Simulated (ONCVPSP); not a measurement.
Transferability test, ONCV potential for francium (Fr)

francium, optimised norm-conserving Vanderbilt (ONCV), made with ONCVPSP 4.0.1 (PBE, scalar-relativistic). Core [Xe] 4f14 5d10, reference 6s2 6p6 7s1. Waves: 6s+7s: rc 3.20 bohr, ncon 4, nbas 7, qcut 4.4 1/bohr, 2 projectors; 6p: rc 3.40 bohr, ncon 4, nbas 9, qcut 4.9 1/bohr, 2 projectors, debl 0.6 Ha; d scattering state at 0.45 Ha: rc 3.55 bohr, ncon 3, nbas 7, qcut 2.6 1/bohr, 2 projectors, debl 1.8 Ha; f scattering state at 0.37 Ha: rc 2.70 bohr, ncon 4, nbas 8, qcut 4.3 1/bohr, 1 projector. Local part: polynomial inside 2.60 bohr (lpopt 4, dvloc0 2 Ha). Core correction: none.

In the d channel the program set the typed energies aside and used 0.050, 1.850 Ha.

Energies are relative to the spin-unpolarised reference configuration 6s2 6p6 7s1; without spin polarisation the order of configurations can differ from experiment.

```json
{"valence configuration": "6s2 6p6 7s0", "charge": "+1", "ΔE all-electron (eV)": "4.035", "error AE − PS (meV)": "+0.2"}
{"valence configuration": "6s2 6p6 7s0.5", "charge": "+0.5", "ΔE all-electron (eV)": "1.534", "error AE − PS (meV)": "0.0"}
{"valence configuration": "6s2 6p6 7s0 7p1", "charge": "0", "ΔE all-electron (eV)": "1.607", "error AE − PS (meV)": "+0.4"}
{"valence configuration": "6s2 6p5 7s1", "charge": "+1", "ΔE all-electron (eV)": "16.277", "error AE − PS (meV)": "-32"}
```

Levels in the configuration 6s2 6p5 7s1:

```
level  all-electron (eV)  pseudo (eV)
   6s            -37.471      -37.557
   6p            -20.566      -20.614
   7s             -7.463       -7.462
```

Time and hardware: the ONCVPSP run behind this took 8.6 s on one thread (processor not recorded).
